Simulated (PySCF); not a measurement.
Species: C5H12Si.
SMILES with atom numbers: `[CH3:1]/[CH:2]=[C:3](/[CH3:4])[CH2:5][SiH3:6]` (hydrogens: H7, H8, H9 on C1; H10 on C2; H11, H12, H13 on C4; H14, H15 on C5; H16, H17, H18 on Si6)

Method used: core-valence-separated Tamm–Dancoff BHandHLYP/aug-pcX-1 (pcseg-1 on H, def2-SVPD on Si) in PySCF, non-relativistic, gas phase, PBE0-D3(BJ)/def2-SVP geometry. Absolute energies from this functional tend to lie a few eV below measured edges; no shift was applied.

(1) What does the C 1s absorption edge look like?

Answers

(1) 
```
E (eV)       f  core hole on  main final orbital                        polarisation
282.99  0.0577            C2       LUMO+4 (33 %)  normal to the local trigonal plane
283.24  0.0643            C3       LUMO+4 (32 %)  normal to the local trigonal plane
285.38  0.0084            C5         LUMO (58 %)                                   –
285.40  0.0092            C1       LUMO+1 (40 %)                                   –
285.41  0.0073            C4         LUMO (53 %)                                   –
285.60  0.0154            C2         LUMO (34 %)         in the local trigonal plane
285.71  0.0109            C5       LUMO+4 (62 %)                                   –
285.76  0.0099            C4       LUMO+3 (43 %)                                   –
285.86  0.0077            C1       LUMO+4 (38 %)                                   –
285.95  0.0287            C5              spread                                   –
286.09  0.0251            C1              spread                                   –
286.19  0.0303            C4              spread                                   –
286.35  0.0238            C1       LUMO+3 (43 %)                                   –
286.43  0.0201            C5       LUMO+3 (30 %)                                   –
286.48  0.0042            C2       LUMO+1 (36 %)         in the local trigonal plane
286.51  0.0002            C3         LUMO (79 %)                                   –
286.60  0.0219            C4              spread                                   –
286.69  0.0016            C2       LUMO+1 (53 %)         in the local trigonal plane
286.77  0.0021            C1         LUMO (34 %)                                   –
286.82  0.0056            C5       LUMO+7 (31 %)                                   –
286.83  0.0012            C4       LUMO+1 (30 %)                                   –
286.99  0.0032            C2       LUMO+3 (42 %)  normal to the local trigonal plane
286.99  0.0052            C5              spread                                   –
```

The first line with a tenth or more of the strongest one's intensity is at 282.99 eV (f = 0.058), with the hole on C2 (alkene CH carbon), polarised normal to the local trigonal plane: a 1s→π* resonance. The strongest listed is at 283.24 eV (f = 0.064; C3, 1s→π*).

Roots within 0.03 eV whose holes lie on the same, on equivalent or on shared atoms are summed into one line, and the highest roots are left out, as the search may have cut off their partners. Final orbitals are the ground state's empty Kohn–Sham orbitals. A dash: too weak, shared between unlike atoms, or no plane or axis to refer to.

Problem. What are the wavelength and the wavenumber of the 282.99 eV line?

Solution. λ = 12398.42 eV Å/282.99 eV = 43.812 Å; 2.2825 × 10⁶ cm⁻¹.

The ionisation thresholds weren't computed; near and above them a finite basis only mimics Rydberg series and continuum.

The values belong to the conformer `[CH3:1]/[CH:2]=[C:3](/[CH3:4])[CH2:5][SiH3:6]`: C2–C3–C5–Si6 88°.

Cost: the PySCF run behind this (18 atoms in its input) needed 28 s of wall time on one thread of Arm Neoverse V1, with a peak memory of 0.96 GiB. The host was shared with other jobs.
